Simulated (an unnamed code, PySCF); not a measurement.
Reaction R1 + R2 → P1, each structure at its B3LYP-D3(BJ)/def2-TZVP stationary point, reached from a drawn start (curvature not checked).
R1, H4O4Si (SMILES O[Si](O)(O)O) (charge 0, multiplicity 1):
```xyz
9

O      0.708     1.199    -0.858
Si     0.000     0.000     0.000
O     -1.041     0.723     1.033
O     -0.673    -1.015    -1.091
O      1.007    -0.906     0.916
H      0.906     2.015    -0.392
H     -1.333     0.212     1.793
H     -1.067    -0.621    -1.873
H      1.494    -1.606     0.473
```
R2: HF (SMILES F), charge 0, multiplicity 1.
P1, FH5O4Si (SMILES F.O[Si](O)(O)O) (charge 0, multiplicity 1):
```tsv
atom	x (Å)	y (Å)	z (Å)
O	0.8721	1.4780	-1.1691
Si	0.4133	0.3684	-0.0664
O	-0.5515	1.0804	1.0267
O	-0.3779	-0.8116	-0.9353
O	1.6296	-0.3731	0.7194
H	1.0344	2.3774	-0.8743
H	-1.0535	0.5004	1.6110
H	-0.7965	-0.5203	-1.7518
H	2.1989	-0.9694	0.2269
F	-1.9268	-1.6288	1.0087
H	-1.4421	-1.5016	0.2041
```

```json
[
 {"level": "HF/aug-cc-pV(D+d)Z", "reaction energy (kcal/mol)": "-5.55", "minus MP2/CBS(aug-cc-pV(T+d)Z, aug-cc-pV(Q+d)Z) + ΔCCSD(T)/aug-cc-pV(D+d)Z": "2.86"},
 {"level": "BLYP-D4/def2-TZVPPD", "reaction energy (kcal/mol)": "-8.75", "minus MP2/CBS(aug-cc-pV(T+d)Z, aug-cc-pV(Q+d)Z) + ΔCCSD(T)/aug-cc-pV(D+d)Z": "-0.34"},
 {"level": "revPBE-D4/def2-TZVPPD", "reaction energy (kcal/mol)": "-8.11", "minus MP2/CBS(aug-cc-pV(T+d)Z, aug-cc-pV(Q+d)Z) + ΔCCSD(T)/aug-cc-pV(D+d)Z": "0.30"},
 {"level": "r2SCAN/def2-TZVPPD", "reaction energy (kcal/mol)": "-9.17", "minus MP2/CBS(aug-cc-pV(T+d)Z, aug-cc-pV(Q+d)Z) + ΔCCSD(T)/aug-cc-pV(D+d)Z": "-0.76"},
 {"level": "r2SCAN-D4/def2-TZVPPD", "reaction energy (kcal/mol)": "-9.46", "minus MP2/CBS(aug-cc-pV(T+d)Z, aug-cc-pV(Q+d)Z) + ΔCCSD(T)/aug-cc-pV(D+d)Z": "-1.05"},
 {"level": "PBE0/def2-TZVPPD", "reaction energy (kcal/mol)": "-8.05", "minus MP2/CBS(aug-cc-pV(T+d)Z, aug-cc-pV(Q+d)Z) + ΔCCSD(T)/aug-cc-pV(D+d)Z": "0.37"},
 {"level": "PBE0-D4/def2-TZVPPD", "reaction energy (kcal/mol)": "-8.88", "minus MP2/CBS(aug-cc-pV(T+d)Z, aug-cc-pV(Q+d)Z) + ΔCCSD(T)/aug-cc-pV(D+d)Z": "-0.47"},
 {"level": "BHLYP-D4/def2-TZVPPD", "reaction energy (kcal/mol)": "-8.82", "minus MP2/CBS(aug-cc-pV(T+d)Z, aug-cc-pV(Q+d)Z) + ΔCCSD(T)/aug-cc-pV(D+d)Z": "-0.41"},
 {"level": "M06-2X/def2-TZVPPD", "reaction energy (kcal/mol)": "-9.11", "minus MP2/CBS(aug-cc-pV(T+d)Z, aug-cc-pV(Q+d)Z) + ΔCCSD(T)/aug-cc-pV(D+d)Z": "-0.70"},
 {"level": "CAM-B3LYP/def2-TZVPPD", "reaction energy (kcal/mol)": "-8.66", "minus MP2/CBS(aug-cc-pV(T+d)Z, aug-cc-pV(Q+d)Z) + ΔCCSD(T)/aug-cc-pV(D+d)Z": "-0.25"},
 {"level": "CAM-B3LYP-D3(BJ)/def2-TZVPPD", "reaction energy (kcal/mol)": "-9.46", "minus MP2/CBS(aug-cc-pV(T+d)Z, aug-cc-pV(Q+d)Z) + ΔCCSD(T)/aug-cc-pV(D+d)Z": "-1.05"},
 {"level": "wB97X-V/def2-TZVPPD", "reaction energy (kcal/mol)": "-8.53", "minus MP2/CBS(aug-cc-pV(T+d)Z, aug-cc-pV(Q+d)Z) + ΔCCSD(T)/aug-cc-pV(D+d)Z": "-0.12"},
 {"level": "B2PLYP/def2-TZVPPD", "reaction energy (kcal/mol)": "-7.75", "minus MP2/CBS(aug-cc-pV(T+d)Z, aug-cc-pV(Q+d)Z) + ΔCCSD(T)/aug-cc-pV(D+d)Z": "0.66"},
 {"level": "B2PLYP-D4/def2-TZVPPD", "reaction energy (kcal/mol)": "-8.44", "minus MP2/CBS(aug-cc-pV(T+d)Z, aug-cc-pV(Q+d)Z) + ΔCCSD(T)/aug-cc-pV(D+d)Z": "-0.03"},
 {"level": "MP2/aug-cc-pV(T+d)Z", "reaction energy (kcal/mol)": "-8.56", "minus MP2/CBS(aug-cc-pV(T+d)Z, aug-cc-pV(Q+d)Z) + ΔCCSD(T)/aug-cc-pV(D+d)Z": "-0.14"},
 {"level": "MP2/aug-cc-pV(Q+d)Z", "reaction energy (kcal/mol)": "-8.28", "minus MP2/CBS(aug-cc-pV(T+d)Z, aug-cc-pV(Q+d)Z) + ΔCCSD(T)/aug-cc-pV(D+d)Z": "0.13"},
 {"level": "SCS-MP2/aug-cc-pV(D+d)Z", "reaction energy (kcal/mol)": "-8.14", "minus MP2/CBS(aug-cc-pV(T+d)Z, aug-cc-pV(Q+d)Z) + ΔCCSD(T)/aug-cc-pV(D+d)Z": "0.27"},
 {"level": "SCS-MP2/aug-cc-pV(T+d)Z", "reaction energy (kcal/mol)": "-7.71", "minus MP2/CBS(aug-cc-pV(T+d)Z, aug-cc-pV(Q+d)Z) + ΔCCSD(T)/aug-cc-pV(D+d)Z": "0.71"},
 {"level": "CCSD(T)/aug-cc-pV(D+d)Z", "reaction energy (kcal/mol)": "-9.15", "minus MP2/CBS(aug-cc-pV(T+d)Z, aug-cc-pV(Q+d)Z) + ΔCCSD(T)/aug-cc-pV(D+d)Z": "-0.74"},
 {"level": "MP2/CBS(aug-cc-pV(T+d)Z, aug-cc-pV(Q+d)Z) + ΔCCSD(T)/aug-cc-pV(D+d)Z", "reaction energy (kcal/mol)": "-8.41", "minus MP2/CBS(aug-cc-pV(T+d)Z, aug-cc-pV(Q+d)Z) + ΔCCSD(T)/aug-cc-pV(D+d)Z": "0.00"}
]
```

 The comparison column counts from a level with limits of its own.

P less R. No zero-point or thermal terms. One arrangement of each flexible species, with no search for the lowest. No counterpoise correction.

Correlated levels freeze the cores. CBS(a, b) extrapolates the correlation energy as X⁻³ and adds the Hartree–Fock energy of set b.

Codes used: unnamed code; PySCF for M06-2X and the D3/D4 terms. All values are computed, each at the level named.
